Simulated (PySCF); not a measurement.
NMR parameters of Ru(AsH3)2(CO)3

Ru(AsH3)2(CO)3, C3H6As2O3Ru.

Bonds: Ru1-As2 2.406 Å, Ru1-As6 2.406 Å, Ru1-C10 1.913 Å, Ru1-C12 1.913 Å, Ru1-C14 1.914 Å, C10-O11 1.153 Å, C12-O13 1.153 Å, C14-O15 1.153 Å. As2 carries H3, H4, H5; As6 carries H7, H8, H9.

GIAO calculations in PySCF 2.14.0 with density-fitted response routines on the PBE0-D3(BJ)/def2-SVP structure: isolated species, scalar relativity only through the core potential, equivalent atoms averaged; basis pcSseg-1 (def2-TZVP on Ru).

(1) Give the isotropic shieldings (ppm) with PBE0, wB97X-D.

(2) And the chemical shifts, against references computed in the same way?

(3) Which part of the shielding of As2/As6 depends on the functional?

Answers

(1) 
| atoms | environment | PBE0 | wB97X-D |
| --- | --- | --- | --- |
| As2/As6 | arsenic bonded to Ru, 3 H | 1537 | 1528 |
| O11/O13/O15 | oxygen bonded to C | -93.1 | -92.9 |
| C10/C12/C14 | carbon bonded to O, Ru | -40.3 | -41.2 |
| H3/H4/H5/H7/H8/H9 | hydrogen on an arsenic bonded to Ru | 26.67 | 26.99 |
| HOMO–LUMO gap (eV) | – | 4.97 | 8.41 |

(2) 
```
            atoms  nucleus, reference   PBE0  wB97X-D
          As2/As6     $^{75}$As, AsH3    373      368
      O11/O13/O15       $^{17}$O, H2O  427.7    426.0
      C10/C12/C14       $^{13}$C, TMS  224.7    225.7
H3/H4/H5/H7/H8/H9        $^{1}$H, TMS   4.60     4.39
```

(3) Diamagnetic: PBE0 2875, wB97X-D 2875 ppm; paramagnetic: PBE0 -1338, wB97X-D -1347 ppm. The diamagnetic part, set mainly by inner electrons, hardly moves; the paramagnetic part goes with low-lying magnetically allowed excitations and carries the spread.

Ru is described by an effective core potential, so it has no shielding of its own here; spin–orbit effects on the atoms bonded to it, which can be large, are absent, and the values of these neighbours are rough. Relativistic effects, spin–orbit coupling among them, are left out; they matter for As and for the light atoms bonded to it. Unscaled 17O shifts of doubly bonded oxygen tend to come out too high, by tens of ppm or more. Experimental scales use liquid or dissolved standards, which lie at an offset from isolated H2O (liquid H2O: subtract about 36 ppm).

Wall times with 15 atoms in the input: PBE0/pcSseg-1 Ru:def2-TZVP NMR shielding, 1.9 min; wB97X-D/pcSseg-1 Ru:def2-TZVP NMR shielding, 2.1 min. They ran on one thread of Arm Neoverse V1. The times give a sense of scale, and aren't a controlled comparison. The hosts were shared with other jobs.
